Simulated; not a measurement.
Results of a calculation; reference values are marked as such.
Polarisability of the protactinium ion Pa+, [Rn] 5f2 7s2, at imaginary frequency. Level of theory: scalar-relativistic Kohn-Sham, exchange-only LDA, spin-unpolarised, spherical densities, finite nucleus; Fermi nuclear charge, rms radius 5.6995 fm (a radial shooting solver on a logarithmic mesh with Libxc functionals). Response by self-consistent Sternheimer equations with the Hartree and adiabatic exchange-only LDA kernel, the relativistic mass of each level held fixed and spin-orbit coupling left out.

| w (hartree) | alpha1(iw) (bohr^3) |
|---|---|
| 0.00266 | 86.57 |
| 0.0143 | 85.93 |
| 0.0360 | 82.91 |
| 0.0697 | 75.16 |
| 0.118 | 61.39 |
| 0.186 | 44.59 |
| 0.280 | 29.89 |
| 0.413 | 19.54 |
| 0.605 | 12.80 |
| 0.892 | 8.270 |
| 1.35 | 5.051 |
| 2.12 | 2.795 |
| 3.59 | 1.339 |
| 6.94 | 0.4947 |
| 17.5 | 0.1115 |

Static values: alpha1 = 86.60 bohr^3 (12.83 angstrom^3; uncoupled 214.9). C6 = 1158, triple-dipole C9 = 69580 atomic units. One-pole (London) frequency 4 C6 / (3 alpha1^2) = 0.206 hartree, against 0.306 for minus the highest occupied eigenvalue.

The run behind this took 3.5 s (wall time) on one thread (processor not recorded).
